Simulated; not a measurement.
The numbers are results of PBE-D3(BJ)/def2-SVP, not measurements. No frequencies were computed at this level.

Input:
```yaml
crystal:
  periodic: [false, false, false]
  atoms:
    - { symbol: Si, position_ang: [-2.214881, -3.227378, 0.221607] }
    - { symbol: Si, position_ang: [-1.393745, -1.410237, 1.448864] }
    - { symbol: Si, position_ang: [-3.212267, -0.244752, 2.352932] }
    - { symbol: Si, position_ang: [-0.146128, -2.246307, 3.248849] }
    - { symbol: Si, position_ang: [-0.014602, 0.001003, 0.001276] }
    - { symbol: Si, position_ang: [-1.442428, 1.42621, -1.386015] }
    - { symbol: Si, position_ang: [-3.327641, 0.287971, -2.181439] }
    - { symbol: Si, position_ang: [-2.175612, 3.264341, -0.134326] }
    - { symbol: Si, position_ang: [-0.279124, 2.211678, -3.26329] }
    - { symbol: Si, position_ang: [1.372991, -1.40235, -1.454318] }
    - { symbol: Si, position_ang: [0.171384, -2.063223, -3.352309] }
    - { symbol: Si, position_ang: [2.089305, -3.352234, -0.371512] }
    - { symbol: Si, position_ang: [3.269198, -0.200849, -2.127863] }
    - { symbol: Si, position_ang: [1.447111, 1.393728, 1.392825] }
    - { symbol: Si, position_ang: [0.351448, 2.038899, 3.358794] }
    - { symbol: Si, position_ang: [3.373623, 0.190563, 1.971464] }
    - { symbol: Si, position_ang: [2.103593, 3.346162, 0.277238] }
    - { symbol: H, position_ang: [-1.118909, -4.023341, -0.339641] }
    - { symbol: H, position_ang: [-3.053629, -2.806112, -0.900133] }
    - { symbol: H, position_ang: [-3.030769, -4.155888, 1.011811] }
    - { symbol: H, position_ang: [-2.795126, 0.94031, 3.101056] }
    - { symbol: H, position_ang: [-4.14881, 0.213714, 1.325689] }
    - { symbol: H, position_ang: [-4.005935, -1.055228, 3.283831] }
    - { symbol: H, position_ang: [-0.72943, -1.914008, 4.55158] }
    - { symbol: H, position_ang: [1.215216, -1.701673, 3.251702] }
    - { symbol: H, position_ang: [-0.02814, -3.706412, 3.236746] }
    - { symbol: H, position_ang: [-2.973503, -0.914113, -2.935089] }
    - { symbol: H, position_ang: [-4.151902, 1.104486, -3.080012] }
    - { symbol: H, position_ang: [-4.219445, -0.137829, -1.10157] }
    - { symbol: H, position_ang: [-1.049229, 4.060163, 0.361943] }
    - { symbol: H, position_ang: [-3.02906, 4.189868, -0.887615] }
    - { symbol: H, position_ang: [-2.953865, 2.855843, 1.034996] }
    - { symbol: H, position_ang: [-0.16564, 3.671254, -3.310486] }
    - { symbol: H, position_ang: [1.082686, 1.669666, -3.310047] }
    - { symbol: H, position_ang: [-0.919127, 1.831276, -4.525424] }
    - { symbol: H, position_ang: [0.956912, -2.878636, -4.285991] }
    - { symbol: H, position_ang: [-0.312188, -0.913616, -4.121331] }
    - { symbol: H, position_ang: [-0.999951, -2.867801, -3.00242] }
    - { symbol: H, position_ang: [3.548213, -3.461248, -0.290521] }
    - { symbol: H, position_ang: [1.64466, -4.572469, -1.049594] }
    - { symbol: H, position_ang: [1.576102, -3.424835, 0.999137] }
    - { symbol: H, position_ang: [3.256176, 1.156062, -1.569823] }
    - { symbol: H, position_ang: [4.525544, -0.812344, -1.688948] }
    - { symbol: H, position_ang: [3.382188, -0.06473, -3.582371] }
    - { symbol: H, position_ang: [1.184758, 2.849275, 4.254202] }
    - { symbol: H, position_ang: [-0.840284, 2.841934, 3.082571] }
    - { symbol: H, position_ang: [-0.083379, 0.880415, 4.143692] }
    - { symbol: H, position_ang: [4.605363, 0.792249, 1.455839] }
    - { symbol: H, position_ang: [3.325869, -1.173359, 1.432423] }
    - { symbol: H, position_ang: [3.566852, 0.073573, 3.419254] }
    - { symbol: H, position_ang: [1.689795, 4.56512, 0.976714] }
    - { symbol: H, position_ang: [3.555751, 3.460192, 0.120881] }
    - { symbol: H, position_ang: [1.520014, 3.415019, -1.065927] }
basis:
  gaussian: { orbitals: def2-svp }
hamiltonian:
  xc: pbe
  dispersion: d3bj
relax:
  max_steps: 150
  f_tol: 0.02
scf:
  lower_state_search: light
```

Output:

```
Functional definition: PBE
5420 factors; their error is unknown
mean field evaluation 1: about -134386.7746 eV, gradient 3.8e1 eV
mean field evaluation 2: about -134387.2328 eV, gradient 4.0e1 eV
mean field evaluation 4: about -134393.1710 eV, gradient 4.1e0 eV
mean field evaluation 8: about -134393.2263 eV, gradient 9.6e-2 eV
mean field evaluation 16: about -134392.6946 eV, gradient 2.3e-4 eV
mean field -134392.69460330 eV, -4938.8404320310 hartree, gradient 1.5e-5 eV, S^2 0.000000; 0 other end points of the search recorded, 0 dependent functions left out
reference -134392.69468990 eV, -4938.8404352136 hartree; 137, 137 occupied and 349, 349 virtual orbitals, 5420 factors
relax step   1: F+E_penalty+E_count = -134395.51349226 eV  Δ(F+E_penalty+E_count) = +0.000e0 eV  max|allowed force component| = 7.907e-1 eV/Å  Δτ_max = 0.0000 Å  (31 SCF iters, accepted)
these checks for a lower state are left out or cut short: starts, cluster_reference, orbital_swaps, neighbouring_geometries, increment
5420 factors; their error is unknown
mean field -134393.29897212 eV, -4938.8626421757 hartree, gradient 1.5e-5 eV, S^2 0.000000; 0 other end points of the search recorded, 0 dependent functions left out
reference -134393.29905638 eV, -4938.8626452719 hartree; 137, 137 occupied and 349, 349 virtual orbitals, 5420 factors
relax step   2: F+E_penalty+E_count = -134396.29647834 eV  Δ(F+E_penalty+E_count) = -7.830e-1 eV  max|allowed force component| = 3.025e-1 eV/Å  Δτ_max = 0.1949 Å  (30 SCF iters, accepted)
these checks for a lower state are left out or cut short: starts, cluster_reference, orbital_swaps, neighbouring_geometries, increment
5420 factors; their error is unknown
mean field evaluation 32: about -134393.4891 eV, gradient 8.8e-4 eV
mean field -134393.48914654 eV, -4938.8696309566 hartree, gradient 1.3e-5 eV, S^2 0.000000; 0 other end points of the search recorded, 0 dependent functions left out
reference -134393.48923165 eV, -4938.8696340844 hartree; 137, 137 occupied and 349, 349 virtual orbitals, 5420 factors
relax step   3: F+E_penalty+E_count = -134396.41833160 eV  Δ(F+E_penalty+E_count) = -1.219e-1 eV  max|allowed force component| = 4.908e-2 eV/Å  Δτ_max = 0.1152 Å  (30 SCF iters, accepted)
these checks for a lower state are left out or cut short: starts, cluster_reference, orbital_swaps, neighbouring_geometries, increment
5420 factors; their error is unknown
mean field -134393.50372616 eV, -4938.8701667477 hartree, gradient 9.8e-6 eV, S^2 0.000000; 0 other end points of the search recorded, 0 dependent functions left out
reference -134393.50381145 eV, -4938.8701698821 hartree; 137, 137 occupied and 349, 349 virtual orbitals, 5420 factors
relax step   4: F+E_penalty+E_count = -134396.42396407 eV  Δ(F+E_penalty+E_count) = -5.632e-3 eV  max|allowed force component| = 8.525e-3 eV/Å  Δτ_max = 0.0432 Å  (31 SCF iters, accepted)
5420 factors; their error is unknown
mean field -134393.50372616 eV, -4938.8701667477 hartree, gradient 1.0e-5 eV, S^2 0.000000; 1 other end points of the search recorded, 0 dependent functions left out
reference -134393.50381145 eV, -4938.8701698821 hartree; 137, 137 occupied and 349, 349 virtual orbitals, 5420 factors
Total energy: -134396.42404936 eV, -4938.9774866460 hartree
Atom 0 at    -2.164476    -3.201986     0.208303 Å, force     0.000270     0.003391     0.002373 eV/Å
Atom 1 at    -1.348242    -1.351327     1.411371 Å, force     0.003678     0.006533    -0.002816 eV/Å
Atom 2 at    -3.193916    -0.225419     2.347433 Å, force     0.002914    -0.000843     0.006419 eV/Å
Atom 3 at    -0.096205    -2.184137     3.239282 Å, force    -0.002812     0.002139    -0.002489 eV/Å
Atom 4 at    -0.032563    -0.000012     0.000867 Å, force     0.000591    -0.000259     0.000200 eV/Å
Atom 5 at    -1.403849     1.362006    -1.345035 Å, force     0.003139    -0.006133     0.002465 eV/Å
Atom 6 at    -3.306090     0.255606    -2.186095 Å, force     0.002622    -0.000291    -0.007279 eV/Å
Atom 7 at    -2.140548     3.222590    -0.106323 Å, force    -0.000427    -0.004311    -0.001950 eV/Å
Atom 8 at    -0.234940     2.173381    -3.236548 Å, force    -0.002671    -0.000776     0.003147 eV/Å
Atom 9 at     1.311928    -1.359874    -1.383419 Å, force    -0.001546     0.000757     0.008525 eV/Å
Atom 10 at     0.158518    -2.005573    -3.329354 Å, force     0.001620     0.000131     0.000406 eV/Å
Atom 11 at     2.005711    -3.348475    -0.307305 Å, force    -0.001894     0.000250    -0.003197 eV/Å
Atom 12 at     3.238443    -0.158894    -2.047351 Å, force    -0.002166    -0.004707     0.000228 eV/Å
Atom 13 at     1.385298     1.351864     1.318275 Å, force    -0.002193    -0.000335    -0.007858 eV/Å
Atom 14 at     0.334819     1.997335     3.321723 Å, force     0.001157    -0.001298    -0.000289 eV/Å
Atom 15 at     3.335279     0.139828     1.886429 Å, force    -0.002356     0.004479    -0.000681 eV/Å
Atom 16 at     2.035197     3.337747     0.210324 Å, force    -0.000386    -0.000753     0.001821 eV/Å
Atom 17 at    -1.019429    -4.013974    -0.337225 Å, force    -0.002774     0.000075     0.000692 eV/Å
Atom 18 at    -3.035613    -2.768904    -0.939359 Å, force     0.002491    -0.001908     0.003157 eV/Å
Atom 19 at    -2.974571    -4.076912     1.129201 Å, force    -0.001717    -0.000515     0.000982 eV/Å
Atom 20 at    -2.749434     0.953830     3.167857 Å, force    -0.003598    -0.005243    -0.000844 eV/Å
Atom 21 at    -4.160030     0.246541     1.296837 Å, force     0.001173    -0.003268    -0.000280 eV/Å
Atom 22 at    -3.904357    -1.198040     3.253846 Å, force    -0.000762    -0.001627    -0.001621 eV/Å
Atom 23 at    -0.771030    -1.797890     4.530060 Å, force     0.000085     0.001329     0.000840 eV/Å
Atom 24 at     1.303101    -1.628484     3.252898 Å, force    -0.003458    -0.003300     0.000261 eV/Å
Atom 25 at    -0.016931    -3.687042     3.181331 Å, force    -0.000464     0.001894     0.002968 eV/Å
Atom 26 at    -2.915879    -0.934167    -3.018879 Å, force    -0.002954     0.004960     0.000039 eV/Å
Atom 27 at    -4.044908     1.232723    -3.064606 Å, force    -0.000703     0.001312     0.001579 eV/Å
Atom 28 at    -4.228765    -0.197015    -1.088891 Å, force     0.002047     0.002373    -0.000072 eV/Å
Atom 29 at    -0.962872     4.023156     0.383741 Å, force    -0.003491    -0.001077    -0.000301 eV/Å
Atom 30 at    -2.984922     4.105782    -0.987678 Å, force    -0.002056     0.000522    -0.000537 eV/Å
Atom 31 at    -2.959760     2.798353     1.082170 Å, force     0.001311     0.001913    -0.003151 eV/Å
Atom 32 at    -0.149663     3.676571    -3.198265 Å, force    -0.000418    -0.000814    -0.001179 eV/Å
Atom 33 at     1.161183     1.614158    -3.307677 Å, force    -0.004355     0.002984    -0.000063 eV/Å
Atom 34 at    -0.967689     1.774976    -4.491534 Å, force    -0.000609     0.001188    -0.000230 eV/Å
Atom 35 at     1.095987    -2.801993    -4.199856 Å, force     0.002378    -0.000342    -0.000848 eV/Å
Atom 36 at    -0.307908    -0.803510    -4.107387 Å, force     0.001610    -0.003697     0.000606 eV/Å
Atom 37 at    -1.031922    -2.861895    -2.993448 Å, force     0.004379     0.002071    -0.004701 eV/Å
Atom 38 at     3.509258    -3.402963    -0.243372 Å, force    -0.001724     0.000266    -0.000139 eV/Å
Atom 39 at     1.520014    -4.545287    -1.083616 Å, force    -0.001683    -0.000931    -0.000530 eV/Å
Atom 40 at     1.461673    -3.445535     1.092542 Å, force     0.002582    -0.000450    -0.004438 eV/Å
Atom 41 at     3.243875     1.222159    -1.443674 Å, force     0.002128    -0.002298    -0.000691 eV/Å
Atom 42 at     4.479307    -0.874305    -1.581445 Å, force     0.000050    -0.002054    -0.000521 eV/Å
Atom 43 at     3.295599    -0.020451    -3.545802 Å, force    -0.000715     0.000765     0.001843 eV/Å
Atom 44 at     1.318700     2.787191     4.145738 Å, force     0.002561     0.000345     0.000601 eV/Å
Atom 45 at    -0.868225     2.858851     3.050218 Å, force     0.004992    -0.001053     0.003504 eV/Å
Atom 46 at    -0.095226     0.793758     4.118433 Å, force     0.001429     0.005313    -0.000311 eV/Å
Atom 47 at     4.555900     0.844091     1.354779 Å, force     0.000021     0.002161     0.001206 eV/Å
Atom 48 at     3.299868    -1.243517     1.289163 Å, force     0.002146     0.001801     0.000133 eV/Å
Atom 49 at     3.467721     0.006691     3.380642 Å, force    -0.001215    -0.001777    -0.001820 eV/Å
Atom 50 at     1.592834     4.537220     1.008024 Å, force    -0.000776     0.000704     0.000716 eV/Å
Atom 51 at     3.534239     3.384799     0.074829 Å, force    -0.001170    -0.000273    -0.000318 eV/Å
Atom 52 at     1.425515     3.436374    -1.162271 Å, force     0.003718     0.000680     0.004444 eV/Å
Dipole moment:    -0.007943     0.001255     0.000020 e Å
```

Cost: around 5 core-minutes (rough).
